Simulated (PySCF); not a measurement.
The group X on SiH2(OH)-X is varied. All species are isolated molecules in the gas phase. One relaxed conformer stands for each flexible species; it need not be the lowest. Strings in code marks are SMILES.

The LUMO from two functionals at the same geometries (PBE0-D4/def2-TZVP), both in PySCF: PBE-D3(BJ)/def2-TZVP and B3LYP-D3(BJ)/def2-TZVP. B3LYP has the VWN-RPA correlation part, as in Gaussian. 

```csv
species,B3LYP-D3(BJ)/def2-TZVP (eV)
"X = acetyl (`O=C(C)[SiH2]O` (O–C–Si–O torsion 0°, C–Si–O–H torsion 0°))",-1.61
X = mercapto,-0.01
"X = vinyl (`C=C[SiH2]O` (C–C–Si–O torsion -6°, C–Si–O–H torsion -73°))",-0.69
"X = selanyl (`O[SiH2][SeH]` (H–O–Si–Se torsion 47°, O–Si–Se–H torsion -98°))",-0.41
"X = thioformyl (`S=C[SiH2]O` (H–O–Si–C torsion 0°, O–Si–C–S torsion 0°))",-3.19
X = propynyl (`CC#C[SiH2]O`),-0.50
```

What does PBE-D3(BJ)/def2-TZVP give for each?


- X = acetyl (`O=C(C)[SiH2]O` (O–C–Si–O torsion 0°, C–Si–O–H torsion 0°)): -2.50
- X = mercapto: -0.60
- X = vinyl (`C=C[SiH2]O` (C–C–Si–O torsion -6°, C–Si–O–H torsion -73°)): -1.47
- X = selanyl (`O[SiH2][SeH]` (H–O–Si–Se torsion 47°, O–Si–Se–H torsion -98°)): -1.00
- X = thioformyl (`S=C[SiH2]O` (H–O–Si–C torsion 0°, O–Si–C–S torsion 0°)): -3.93
- X = propynyl (`CC#C[SiH2]O`): -1.17
Over these rows, drawn at random from the members with no instability flagged (it was tested for open shells, ions and some series alone), PBE minus B3LYP-D3(BJ): mean -0.71 eV, from -0.89 eV to -0.59 eV.
